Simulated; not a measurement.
Reactions of `C=C[CH2][InH][F]`.

Calculated with an electronic-structure code (gas phase, PBE0-D4/def2-TZVP geometries, no zero-point term in ΔE). CCSD(T)/CBS adds triple-zeta CCSD(T) − MP2 to the extrapolated MP2 energy (def2 sets, frozen cores). This one scheme is used for every species, atoms too. For atomizations the MP2-based limit and the directly extrapolated one differ by several kJ/mol either way, and by 10 to 25 for some Ge, Se and Sn compounds, so smaller differences from it don't rank the levels. Functionals use def2-TZVPP. No spin–orbit coupling; open shells (•) take unrestricted orbitals. Spin–orbit coupling would lower the free atoms: a little for C, F; strongly for In. def2 core potentials past Kr. Bonds to I, In, Se are less sure, by a few kJ/mol each and by 10 to 20 or more in all where they break to atoms, as the def2 sets lack core-valence functions. Scalar relativity is left out up to krypton. Each species was taken in one conformer, which may not be the lowest.

```
                                                     reaction  ωB97X-V (kcal/mol)  r2SCAN-D4 (kcal/mol)  CCSD(T)/CBS(def2) (kcal/mol)
       `C=C[CH2][InH][F]` + H–F → `F[CH2][InH][F]` + ethylene                17.7                  19.6                          22.6
    `C=C[CH2][InH][F]` → `C=[CH][InH][F]` + `[CH2]` (triplet)               107.8                 101.5                         106.0
        `C=C[CH2][InH][F]` + H₂Se → `[F][InH][SeH]` + propene               -30.4                 -30.4                         -29.8
`C=C[CH2][InH][F]` + `CC(C)N` → `CC(C)[NH][InH][F]` + propene                -7.5                  -6.5                          -7.8
   `C=C[CH2][InH][F]` + silanol → `C=CCO[SiH3]` + `[F][InH2]`                15.5                  18.3                          19.8
        `C=C[CH2][InH][F]` + HI → `[F][InH][CH2]I` + ethylene                 4.5                   5.3                           2.2
           `C=C[CH2][InH][F]` + H–F → `[F][InH][F]` + propene               -19.6                 -18.3                         -15.7
    `C=C[CH2][InH][F]` + `C[SeH]` → `C[Se][InH][F]` + propene               -29.9                 -30.3                         -29.9
                  `C=C[CH2][InH][F]` → `C=[CH][In]([CH3])[F]`                -5.0                  -4.0                          -6.1
                  `C=C[CH2][InH][F]` → 3 C• + F• + 6 H• + In•               965.7                 967.4                         966.6
```

Largest T1 diagnostic: 0.017, for `[F][InH][F]`.

Wall-clock times of runs on species here (2 to 15 atoms): PBE0-D4/def2-TZVPP single point (20 runs), 0.15 to 7 s each on 2 to 4 threads, plus one NVIDIA H100 GPU for one of the runs; wB97X-V/def2-TZVPP single point (20 runs), 0.4 to 16 s each on 2 to 4 threads, plus one NVIDIA H100 GPU for one of the runs; CCSD(T)/def2-TZVPP single point (20 runs), 0.25 s to 6.2 min each on 2 to 4 threads, plus one NVIDIA H100 GPU for 3 of the runs; PBE0-D4/def2-TZVP vibrational analysis (19 runs), 1.2 s to 4.8 min each on 2 to 4 threads. They ran on various AMD EPYC and Arm Neoverse processors (where recorded). Some hosts and some GPUs were shared, and the program was a development build.
